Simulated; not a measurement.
C₂H₄F₂Sn. The species carries charge 0 and has multiplicity 1. Sn: def2 effective core potential. The bonds changed during the relaxation, so this is another structure than the one it started from.

```csv
atom,x (Å),y (Å),z (Å)
F1,1.749,-1.162,-0.856
C2,0.904,-0.178,-0.985
F3,0.457,-0.117,-2.207
C4,0.588,0.682,-0.018
Sn5,-1.487,-1.073,0.593
H6,1.072,0.600,0.943
H7,-0.059,1.516,-0.239
H8,-2.369,0.465,0.555
H9,-0.856,-0.732,2.214
```

List the harmonic frequencies (cm⁻¹, unscaled) at PBE0-D4/def2-TZVP. (An estimate is asked.)

The program gave: 21, 72, 102, 213, 412, 437, 439, 568, 631, 749, 776, 839, 963, 972, 1374, 1410, 1707, 1712, 1733, 3216, 3325.

Is this a minimum?

Yes, all 21 modes are real.

Give the ideal-gas thermochemistry at 298.15 K and 1 bar (rigid rotor, harmonic oscillator; point group Cs, symmetry number 1).

Zero-point energy 129.6 kJ/mol; H(298) − E = 151.3 kJ/mol; entropy 377.9 J/(mol·K), of which translation 173.9, rotation 118.0, vibration 85.9; G(298) − E = 38.6 kJ/mol. Modes under 100 cm⁻¹ are hindered rotations or soft bends, so the harmonic entropy is rough.

And at 400, 500, 600, 800 and 1000 K?


```json
{"T (K)": "400", "H − E (kJ/mol)": "162.9", "S (J/mol/K)": "411.3", "G − E (kJ/mol)": "-1.6"}
{"T (K)": "500", "H − E (kJ/mol)": "175.9", "S (J/mol/K)": "440.2", "G − E (kJ/mol)": "-44.2"}
{"T (K)": "600", "H − E (kJ/mol)": "190.1", "S (J/mol/K)": "466.1", "G − E (kJ/mol)": "-89.5"}
{"T (K)": "800", "H − E (kJ/mol)": "221.2", "S (J/mol/K)": "510.8", "G − E (kJ/mol)": "-187.4"}
{"T (K)": "1000", "H − E (kJ/mol)": "255.0", "S (J/mol/K)": "548.3", "G − E (kJ/mol)": "-293.4"}
```

Wall times of runs on this molecule (9 atoms): PBE0-D4/def2-TZVP relaxation, 27 s; PBE0-D4/def2-TZVP vibrational analysis, 2.1 min. They ran on 4 threads of Arm Neoverse V1. The hosts were shared, so the times are rough. The program was a development build.
